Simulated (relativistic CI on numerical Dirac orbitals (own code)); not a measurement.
Line list: Forbidden lines, Pa XVII

Calculated at this level of theory: Dirac-Coulomb-Breit CI, separate exchange-only KLI orbitals for each configuration, QED by a radiative potential, unscaled Slater integrals (own radial code, finite nucleus).

Configurations in the expansion (outside the closed core [Kr] 4d10): 4f¹⁴5s²5p⁶5d⁷, 4f¹⁴5s²5p⁶5d⁶5f, 4f¹⁴5s²5p⁵5d⁸, 4f¹⁴5s²5p⁶5d⁶6s, 4f¹⁴5s²5p⁶5d⁶5g, 4f¹⁴5s²5p⁶5d⁶6p, 4f¹⁴5s5p⁶5d⁸, 4f¹⁴5s²5p⁵5d⁷5f, 4f¹⁴5s²5p⁶5d⁵5f6s, 4f¹⁴5s²5p⁶5d⁵6s6p, 4f¹⁴5s²5p⁶5d⁶6d, 4f¹⁴5s²5p⁵5d⁷5g, 4f¹⁴5s5p⁶5d⁷5f, 4f¹⁴5s²5p⁶5d⁶7s, 4f¹⁴5s²5p⁵5d⁷6s, 4f¹⁴5s²5p⁶5d⁶6f, 4f¹⁴5s²5p⁶5d⁶7p, 4f¹⁴5s²5p⁶5d⁶8s, 4f¹⁴5s²5p⁶5d⁶7f, 4f¹³5s²5p⁶5d⁸, 4f¹⁴5p⁶5d⁸6p, 4f¹⁴5s²5p⁶5d⁵6s², 4f¹⁴5s²5p⁶5d⁴5f6s², 4f¹⁴5s²5p⁶5d⁴5g6s², 4f¹⁴5s²5p⁶5d⁴6s²6p, 4f¹⁴5p⁶5d⁹, 4f¹⁴5p⁵5d¹⁰, 4f¹⁴5p⁶5d⁸6s, 4f¹⁴5p⁵5d⁹6s. Double excitations out of closed p, d and f shells are left out; levels of such configurations are missing from the list, as are those of other unlisted configurations, and high levels can miss mixing partners. These lack a partner that the ground configuration has and come out too high: 4f¹⁴5s²5p⁵5d⁷5f, 4f¹⁴5s²5p⁵5d⁷5g, 4f¹³5s²5p⁶5d⁸.

```
λ vac (Å)                    Lower                       Upper  Type   A (s⁻¹)  E lower (eV)  E upper (eV)
   131.06  4f¹⁴5s²5p⁶5d⁷ ⁴F9/2 [1]  4f¹⁴5s²5p⁶5d⁶6s ⁴D7/2 [29]    E2  1.60e+06        0.0000       94.6017
   131.78  4f¹⁴5s²5p⁶5d⁷ ⁴F9/2 [1]  4f¹⁴5s²5p⁶5d⁶6s ⁴D5/2 [28]    E2  2.40e+06        0.0000       94.0857
   132.95  4f¹⁴5s²5p⁶5d⁷ ⁴F9/2 [1]  4f¹⁴5s²5p⁶5d⁶6s ⁶D9/2 [26]    E2  1.62e+06        0.0000       93.2549
   134.62  4f¹⁴5s²5p⁶5d⁷ ⁴F9/2 [1]  4f¹⁴5s²5p⁶5d⁶6s ⁶D7/2 [25]    E2  7.73e+05        0.0000       92.0965
   136.17  4f¹⁴5s²5p⁶5d⁷ ²P3/2 [2]  4f¹⁴5s²5p⁶5d⁶6s ⁶D3/2 [27]    E2  1.47e+06        2.7229       93.7752
   141.96  4f¹⁴5s²5p⁶5d⁷ ⁴F9/2 [1]  4f¹⁴5s²5p⁶5d⁶6s ⁴P5/2 [22]    E2  1.95e+06        0.0000       87.3349
   142.16  4f¹⁴5s²5p⁶5d⁷ ⁴F9/2 [1]  4f¹⁴5s²5p⁶5d⁶6s ⁴D7/2 [21]    E2  3.56e+06        0.0000       87.2149
   142.68  4f¹⁴5s²5p⁶5d⁷ ⁴F7/2 [4]  4f¹⁴5s²5p⁶5d⁶6s ⁴D7/2 [29]    E2  2.28e+06        7.7071       94.6017
   143.26  4f¹⁴5s²5p⁶5d⁷ ²D5/2 [3]  4f¹⁴5s²5p⁶5d⁶6s ⁴P1/2 [24]    E2  2.60e+06        4.1860       90.7308
   143.54  4f¹⁴5s²5p⁶5d⁷ ⁴F7/2 [4]  4f¹⁴5s²5p⁶5d⁶6s ⁴D5/2 [28]    E2  1.91e+06        7.7071       94.0857
   144.05  4f¹⁴5s²5p⁶5d⁷ ⁴F7/2 [4]  4f¹⁴5s²5p⁶5d⁶6s ⁶D3/2 [27]    E2  1.50e+06        7.7071       93.7752
   144.63  4f¹⁴5s²5p⁶5d⁷ ²P3/2 [2]  4f¹⁴5s²5p⁶5d⁶6s ²P3/2 [23]    E2  2.90e+06        2.7229       88.4481
   145.33  4f¹⁴5s²5p⁶5d⁷ ⁴F9/2 [1]  4f¹⁴5s²5p⁶5d⁶6s ⁶D9/2 [20]    E2  1.21e+06        0.0000       85.3097
   145.61  4f¹⁴5s²5p⁶5d⁷ ²H9/2 [5]  4f¹⁴5s²5p⁶5d⁶6s ⁴D7/2 [29]    E2  7.96e+05        9.4565       94.6017
   146.10  4f¹⁴5s²5p⁶5d⁷ ⁴F3/2 [6]  4f¹⁴5s²5p⁶5d⁶6s ⁴D1/2 [30]    E2  2.99e+06        9.8060       94.6703
   146.22  4f¹⁴5s²5p⁶5d⁷ ⁴F3/2 [6]  4f¹⁴5s²5p⁶5d⁶6s ⁴D7/2 [29]    E2  1.03e+06        9.8060       94.6017
   146.74  4f¹⁴5s²5p⁶5d⁷ ²P3/2 [2]  4f¹⁴5s²5p⁶5d⁶6s ⁴D7/2 [21]    E2  6.01e+05        2.7229       87.2149
   147.14  4f¹⁴5s²5p⁶5d⁷ ²D5/2 [3]  4f¹⁴5s²5p⁶5d⁶6s ²P3/2 [23]    E2  1.59e+06        4.1860       88.4481
   147.52  4f¹⁴5s²5p⁶5d⁷ ⁴P5/2 [7]  4f¹⁴5s²5p⁶5d⁶6s ⁴D5/2 [28]    E2  1.28e+06       10.0394       94.0857
   149.33  4f¹⁴5s²5p⁶5d⁷ ²D5/2 [3]  4f¹⁴5s²5p⁶5d⁶6s ⁴D7/2 [21]    E2  1.37e+06        4.1860       87.2149
```

Terms are leading LS components. Brackets give the number of a level in order of energy, since labels repeat. The list gives strong lines, with weight on those to low levels, among the lowest 400 of 7808 levels, so that lines to higher ones, which can be the strongest, are missing. Levels whose partners in the same complex of configurations lie outside the list can be far off, and so can their lines. Rates are taken at the computed energies, electric ones in the length gauge.

At this charge energies of transitions that change n are usually good to better than 1 %, and those within a shell (Δn = 0) to a few per cent. Terms inside the open d or f shell come out 10 to 20 % too wide with unscaled integrals.

LS names give the leading component of a level, which can be under half, so a name can repeat, a term be missing and a line seem to break the LS rules.

Timing: the calculation behind this took 14 s of wall time on one thread of Intel Xeon Platinum 8259CL (Skylake/Cascade Lake). The host was shared, so the time is rough.
